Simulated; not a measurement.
Isolated molecules relaxed with PBE0-D4/def2-TZVP; ΔE leaves out vibrations. CCSD(T)/CBS is the MP2 limit (def2-TZVPP, def2-QZVPP) plus CCSD(T) − MP2 in def2-TZVPP, frozen cores. This one scheme is used for every species. Functionals use def2-TZVPP. For Se outer-core shells are correlated without core-valence functions, which leaves a few kJ/mol of doubt a bond. Scalar relativity is left out up to krypton. One conformer a species, not always the lowest.

Consider the formal exchange of groups at the Se–Al bond: `[Cl][Al]([Cl])[SeH]` + `[CH3][Zn][F]` → `[F][Zn][CH2][SeH]` + `[Cl][AlH][Cl]`.

```
          level  ΔE (kJ/mol)
        BLYP-D4        168.9
        PBE0-D4        176.5
       PBE-QIDH        176.7
           PBE0        175.5
        LC-ωPBE        173.4
CCSD/def2-TZVPP        170.5
  HF/def2-QZVPP        169.7
  MP2/CBS(def2)        179.3
```

(1) What does CCSD(T)/CBS give? (An estimate is asked.)

Largest T1 diagnostic among the species: 0.016.

Results:

(1) The calculation gave: +174.3 kJ/mol. The listed levels differ from it by -5.4, 2.2, 2.4, 1.2, -0.9, -3.8, -4.6, 5.0 kJ/mol.

At CCSD(T), def2-SVP lies −4.5 kJ/mol from the extrapolated value and def2-TZVPP −3.9 kJ/mol. Leaving LDA and LC-ωPBE aside and taking each functional with its dispersion term where it has one, the values, not all of them listed here, spread over 13.3 kJ/mol, from B97M-V to r2SCAN0-D4.

CCSD(T)/CBS has its own doubt, a few kJ/mol and more with outer-core shells, so smaller differences from it don't rank the levels.

Wall-clock times of runs on species here (4 to 7 atoms): LC-wPBE/def2-TZVPP single point (3 runs), 0.9 to 2.9 s each on 4 threads; PBE0-D4/def2-TZVPP single point (4 runs), 0.75 to 4.7 s each on 2 to 4 threads; CCSD(T)/def2-QZVPP single point, 18 s on 4 threads; PBE0-D4/def2-TZVP vibrational analysis (4 runs), 11 s to 2.5 min each on 2 to 4 threads. They ran on Arm Neoverse V2 or Intel Xeon 6975P-C (where recorded). Some hosts were shared with other jobs. The program was a development build.
